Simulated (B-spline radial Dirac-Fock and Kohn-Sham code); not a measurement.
Compton profile of Ra³⁸⁺

System: radium as Ra³⁸⁺, configuration [Kr] 4d10 4f4.

The run's input, task.json:

```json
{"items": [{
  "Z": 88,
  "q": 38,
  "cfg": [[1, 0, 2], [2, 0, 2], [2, 1, 6], [3, 0, 2], [3, 1, 6], [3, 2, 10], [4, 0, 2], [4, 1, 6], [4, 2, 10], [4, 3, 4]],
  "A": 226,
  "rrms": 5.7211,
  "do": ["scatter"],
  "s": [0.0, 0.05, 0.1, 0.15, 0.2, 0.25, 0.3, 0.35, 0.4, 0.45, 0.5, 0.6, 0.7, 0.8, 0.9, 1.0, 1.1, 1.2, 1.4, 1.6, 1.8, 2.0, 2.5, 3.0, 3.5, 4.0, 5.0, 6.0],
  "pz": [0, 0.1, 0.14, 0.19, 0.26, 0.36, 0.5, 0.69, 0.96, 1.3, 1.8, 2.5, 3.5, 4.8, 6.7, 9.2, 13.0, 18.0, 24.0, 34.0, 46.0],
  "hv_scatter": [2000, 8047.8, 17479.3, 30000, 50000, 200000, 500000, 1000000]
}]}
```

Command: `python xray_run.py task.json out`

Method: the impulse approximation on Dirac-Fock densities. Computed with a radial B-spline solver. pz is in atomic units of momentum; subshell profiles are per electron, for a selection of subshells; open shells are spread over both j values by their weights.

| pz | J total | J 3d3/2 | J 4p3/2 | J 4d5/2 | J 4f7/2 |
| --- | --- | --- | --- | --- | --- |
| 3.5 | 1.966 | 0.0255 | 0.0645 | 0.0567 | 0.0439 |
| 4.8 | 1.742 | 0.0255 | 0.0466 | 0.0518 | 0.0432 |
| 6.7 | 1.359 | 0.0252 | 0.0214 | 0.0370 | 0.0393 |
| 9.2 | 0.9318 | 0.0241 | 0.00776 | 0.0162 | 0.0287 |
| 13 | 0.5694 | 0.0201 | 0.00646 | 0.00376 | 0.0127 |
| 18 | 0.3370 | 0.0129 | 0.00281 | 0.00284 | 0.00335 |
| 24 | 0.1901 | 0.00617 | 0.000635 | 0.00192 | 0.000648 |
| 34 | 0.08297 | 0.00151 | 0.000446 | 0.000512 | 5.23e-05 |
| 46 | 0.03692 | 0.000289 | 0.000257 | 9.17e-05 | 4.02e-06 |

Q: What is the peak value J(0), and which subshell contributes most to it?

A: J(0) = 2.218. The 4d5/2 subshell gives the largest part, 16 %.

Mean momentum ⟨p⟩ by subshell (a.u.): 1s1/2 102, 2s1/2 36.5, 2p1/2 47.5, 2p3/2 39.2, 3s1/2 18.3, 3p1/2 21.8, 3p3/2 19.4, 3d3/2 23.2, 3d5/2 22.5, 4s1/2 10.4, 4p1/2 11.7, 4p3/2 10.8, 4d3/2 12.2, 4d5/2 11.9, 4f5/2 13.2, 4f7/2 13.1.
